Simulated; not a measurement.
A made-up structure of CH5BOSi, singlet:

B1  (0.260, -1.089, 0.598)
C2  (0.452, -0.220, -0.868)
Si3  (-0.164, 1.141, -0.893)
O4  (-0.526, -0.527, 1.897)
H5  (-0.099, 1.994, -2.026)
H6  (-0.855, 1.642, 0.242)
H7  (0.992, -0.657, -1.702)
H8  (0.632, -2.140, 0.879)
H9  (-0.889, 0.360, 1.783)
(Å)

It is relaxed with PBE-D4/def2-SVP and then PBE0-D4/def2-TZVP. Atoms count as bonded within 1.22 times the sum of their covalent radii (H–H: 0.88 Å). The end point is not checked to be a true minimum.

Q: Does its bonding change? (Judge from chemistry; the calculation decides.)

A: The calculation gives: No: no bond forms or breaks.

Where it ends: The first stage lowers the energy by 2.64 eV in 8 steps. It ends as CH₅BOSi ([OH][BH][CH][SiH2]):
```
9
angstrom
B 0.2412 -1.1093 0.6694
C 0.3849 -0.2868 -0.6263
Si -0.2232 1.2833 -0.9089
O -0.4080 -0.6922 1.7935
H -0.0634 2.0421 -2.1683
H -0.9836 2.0326 0.1209
H 0.9285 -0.7437 -1.4507
H 0.7170 -2.2080 0.7517
H -0.7901 0.1870 1.7288
```

Labels in which every atom is bracketed show which atoms are joined, not bond orders.

For scale, one of the runs: PBE0-D4/def2-TZVP relaxation, 160 basis functions, launched by `dft run in.yaml --threads 2 --pin off --events-out ev --progress --plain --max-ram 4352MiB`. Hardware: 2 CPU threads of an Arm Neoverse V1, shared host. Wall time about 26 s.
